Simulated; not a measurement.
The numbers below are computed, except where a source is named.
Problem. The actinium ion Ac3+ is in [Rn]. Code: a radial shooting solver on a logarithmic mesh with Libxc functionals. Model: scalar-relativistic Kohn-Sham, LDA (Slater exchange, Perdew-Wang correlation), spin-polarised, spherical densities, finite nucleus; Fermi nuclear charge, rms radius of each element as measured or else 0.836 A^(1/3) + 0.57 fm. Open shells are filled with parallel spins first. One electron is removed from 6s, 6p, 5d, 5p in turn, with full relaxation. Which removal costs least, and what does each cost?

Solution. 6p 46.878 eV; 6s 68.729 eV; 5d 111.24 eV; 5p 207.26 eV. The 6p electron leaves first.

Run times: 5 timed runs behind this needed 0.36 to 0.38 s of wall time each (median 0.36 s), on one thread (processor not recorded).
